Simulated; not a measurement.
Reactions of FH6NSSi2 (`N[SiH2]S[SiH2]F`).

Gas-phase electronic energies from the program, PBE0-D4/def2-TZVP geometries. CCSD(T)/CBS is the MP2 limit (def2-TZVPP, def2-QZVPP) plus CCSD(T) − MP2 in def2-TZVPP, frozen cores. This one scheme is used for every species, atoms too. DFT in def2-TZVPP. No spin–orbit coupling; open shells (•) take unrestricted orbitals. Spin–orbit coupling would lower the free atoms: a little for F, S, Si. Each species was taken in one conformer, which may not be the lowest.

```json
{"reaction": "`N[SiH2]S[SiH2]F` + `CO[SiH](O)F` → `CO[SiH](F)O[SiH2]F` + `N[SiH2]S`", "ωB97M-V (kcal/mol)": "-12.0", "MP2/CBS(def2) (kcal/mol)": "-11.4", "PBE0-D4 (kcal/mol)": "-9.7", "CCSD/CBS(def2) (kcal/mol)": "-13.6", "CCSD(T)/CBS(def2) (kcal/mol)": "-12.5"}
{"reaction": "`N[SiH2]S[SiH2]F` → `N[SiH2][S]`• + `F[SiH2]`•", "ωB97M-V (kcal/mol)": "99.4", "MP2/CBS(def2) (kcal/mol)": "104.3", "PBE0-D4 (kcal/mol)": "95.4", "CCSD/CBS(def2) (kcal/mol)": "96.8", "CCSD(T)/CBS(def2) (kcal/mol)": "99.3"}
{"reaction": "`N[SiH2]S[SiH2]F` → F• + 6 H• + N• + S• + 2 Si•", "ωB97M-V (kcal/mol)": "893.2", "MP2/CBS(def2) (kcal/mol)": "903.5", "PBE0-D4 (kcal/mol)": "879.2", "CCSD/CBS(def2) (kcal/mol)": "879.6", "CCSD(T)/CBS(def2) (kcal/mol)": "891.9"}
{"reaction": "`N[SiH2]S[SiH2]F` + CH₃OH → `CO[SiH2]S[SiH2]F` + NH₃", "ωB97M-V (kcal/mol)": "-9.4", "MP2/CBS(def2) (kcal/mol)": "-9.6", "PBE0-D4 (kcal/mol)": "-8.3", "CCSD/CBS(def2) (kcal/mol)": "-9.4", "CCSD(T)/CBS(def2) (kcal/mol)": "-9.5"}
{"reaction": "`N[SiH2]S[SiH2]F` + `CF` → `FC[SiH2]F` + `N[SiH2]S`", "ωB97M-V (kcal/mol)": "22.5", "MP2/CBS(def2) (kcal/mol)": "25.1", "PBE0-D4 (kcal/mol)": "23.7", "CCSD/CBS(def2) (kcal/mol)": "22.7", "CCSD(T)/CBS(def2) (kcal/mol)": "23.4"}
{"reaction": "`N[SiH2]S[SiH2]F` + H₂ → `N[SiH2]S[SiH3]` + H–F", "ωB97M-V (kcal/mol)": "29.7", "MP2/CBS(def2) (kcal/mol)": "29.9", "PBE0-D4 (kcal/mol)": "27.2", "CCSD/CBS(def2) (kcal/mol)": "28.3", "CCSD(T)/CBS(def2) (kcal/mol)": "28.7"}
{"reaction": "`N[SiH2]S[SiH2]F` + NH₃ → `N[SiH2]S[SiH2]N` + H–F", "ωB97M-V (kcal/mol)": "19.2", "MP2/CBS(def2) (kcal/mol)": "18.1", "PBE0-D4 (kcal/mol)": "17.8", "CCSD/CBS(def2) (kcal/mol)": "19.4", "CCSD(T)/CBS(def2) (kcal/mol)": "18.7"}
{"reaction": "`N[SiH2]S[SiH2]F` → `N[SiH2]S` + `F[SiH]`", "ωB97M-V (kcal/mol)": "64.8", "MP2/CBS(def2) (kcal/mol)": "72.4", "PBE0-D4 (kcal/mol)": "69.7", "CCSD/CBS(def2) (kcal/mol)": "65.9", "CCSD(T)/CBS(def2) (kcal/mol)": "67.0"}
{"reaction": "`N[SiH2]S[SiH2]F` + `N=CF` → `F/C=N/[SiH2]F` + `N[SiH2]S`", "ωB97M-V (kcal/mol)": "2.2", "MP2/CBS(def2) (kcal/mol)": "2.8", "PBE0-D4 (kcal/mol)": "3.7", "CCSD/CBS(def2) (kcal/mol)": "1.9", "CCSD(T)/CBS(def2) (kcal/mol)": "2.6"}
{"reaction": "`N[SiH2]S[SiH2]F` + PH₃ → `F[SiH2]P` + `N[SiH2]S`", "ωB97M-V (kcal/mol)": "14.6", "MP2/CBS(def2) (kcal/mol)": "15.3", "PBE0-D4 (kcal/mol)": "13.5", "CCSD/CBS(def2) (kcal/mol)": "13.8", "CCSD(T)/CBS(def2) (kcal/mol)": "14.1"}
```

Largest T1 diagnostic: 0.017, for `N[SiH2][S]`•.

Wall times of runs on species here (2 to 13 atoms): PBE0-D4/def2-TZVPP single point (20 runs), 0.05 to 13 s each on 2 to 4 threads, plus one NVIDIA H100 GPU for 3 of the runs; B97M-V/def2-TZVPP single point (15 runs), 0.15 to 26 s each on 2 to 4 threads; CCSD(T)/def2-QZVPP single point (9 runs), 0.15 s to 5.7 min each on 2 threads, plus one NVIDIA H100 GPU for one of the runs; CCSD(T)/def2-TZVPP single point (20 runs), 0.1 s to 3.8 min each on 2 to 4 threads, plus one NVIDIA H100 GPU for 3 of the runs; PBE0-D4/def2-TZVP relaxation (20 runs), 0.15 to 95 s each on 2 to 4 threads, plus one NVIDIA H100 GPU for 3 of the runs; PBE0-D4/def2-TZVP vibrational analysis (15 runs), 0.15 s to 2.3 min each on 2 to 4 threads. They ran on various AMD EPYC and Arm Neoverse processors (where recorded). Some hosts and some GPUs were shared, and the program was a development build.
